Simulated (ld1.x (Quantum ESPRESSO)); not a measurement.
**Pseudopotential generation for phosphorus: TM semilocal, LDA (PZ), scalar-relativistic.**

P, norm-conserving Troullier–Martins (semilocal form), made with ld1.x (Quantum ESPRESSO) 7.5 (LDA (PZ), scalar-relativistic). Core [He], reference 2s2 2p6 3s2 3p2.75 (charge +0.25). Waves: 2p (bound): rc 0.85 bohr; 3d channel at 0.2 Ry: rc 0.70 bohr; 2s (bound): rc 0.55 bohr. Local part: the s channel. Core correction: none.

Occupied shells without a wave of their own: 3p, 3s. They enter only through the test configuration that unscreens the potential.

All-electron outer shells of the reference configuration (LDA (PZ), scalar-relativistic, ld1.x):

```csv
shell,level (eV),outermost node (bohr),outermost maximum (bohr)
1s,-2078.53,–,0.07
2s,-175.56,0.14,0.42
2p,-126.93,–,0.35
3s,-16.19,0.66,1.56
3p,-7.62,0.64,1.81
```

Results:

- Ghost test: no extra level below or beside the all-electron valence levels (p, d, s tested); the semilocal form is local in each channel, so this says nothing of the separable form that plane-wave codes build from it (spherical-Bessel basis up to 400 Ry, 20 bohr box)
- Largest excitation error: -1653 meV (all-electron minus pseudo) for 2s2 2p6 3s0 3p5, out of 7 test configurations

The potential misses its own reference levels by up to 0.6 eV.

Generation and tests took about 1.7 s on one core of a shared server CPU.
